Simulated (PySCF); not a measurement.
**Substituent effects on chemical shifts**

Parent skeleton `[CH3:1][CH:2]1[CH:3]=[C:4]([Cl:5])[CH2:6][SiH2:7]1`; one hydrogen on atom 2 is replaced by X. Hydrogens on one atom are averaged.

Method: GFN2-xTB geometry, shieldings: GIAO PBE0/pcSseg-1, in PySCF 2.14 (rapidly exchanging positions averaged, one conformer, relativity neglected, no solvent).

References, each an isolated molecule treated in the same way: ¹³C (σ = 186.93 ppm), ²⁹Si (σ = 349.16 ppm), ¹H (σ = 31.72 ppm) against TMS; ³⁵Cl (σ = 949.78 ppm) against HCl.

(1) Give δ (ppm) for X = NHSiH3, Cl, N=CH2, OC2H5, C(S)CH3, CH2SiH3, CH2NH2.

(2) Which position responds most, and to which substituents?

Results:

(1) 
```tsv
X	SMILES	C1	C2	C3	C4	Cl5	C6	Si7	H(C1)	H(C3)
NHSiH3	C[C@]1(N[SiH3])C=C(Cl)C[SiH2]1	26.8	54.0	146.9	144.1	244.7	22.9	-16.0	1.61	6.01
Cl	C[C@@]1(Cl)C=C(Cl)C[SiH2]1	32.2	63.8	145.1	150.7	254.9	23.6	-14.1	1.82	5.97
N=CH2	C=N[C@]1(C)C=C(Cl)C[SiH2]1	30.3	68.7	142.5	149.5	256.8	22.6	-13.4	1.73	5.44
OC2H5	CCO[C@]1(C)C=C(Cl)C[SiH2]1	26.3	84.8	146.3	146.6	245.8	22.4	-29.3	1.44	6.04
C(S)CH3	CC(=S)[C@]1(C)C=C(Cl)C[SiH2]1	30.9	66.9	144.4	149.4	250.0	24.1	-5.0	1.81	5.79
CH2SiH3	C[C@@]1(C[SiH3])C=C(Cl)C[SiH2]1	34.7	35.0	148.4	145.5	244.0	24.3	-20.3	1.39	5.55
CH2NH2	C[C@]1(CN)C=C(Cl)C[SiH2]1	25.1	42.1	146.7	144.9	242.8	22.6	-24.7	1.45	5.58
```

(2) C2: from 35.0 ppm with CH2SiH3 to 84.8 ppm with OC2H5.

Cost: 7 timed runs behind this (PBE0/pcSseg-1 NMR shielding; inputs of 16 to 23 atoms) needed 44 to 84 s of wall time each (median 62 s), on one thread of Arm Neoverse V1 or Arm Neoverse V2. The hosts were shared, so the times are rough.
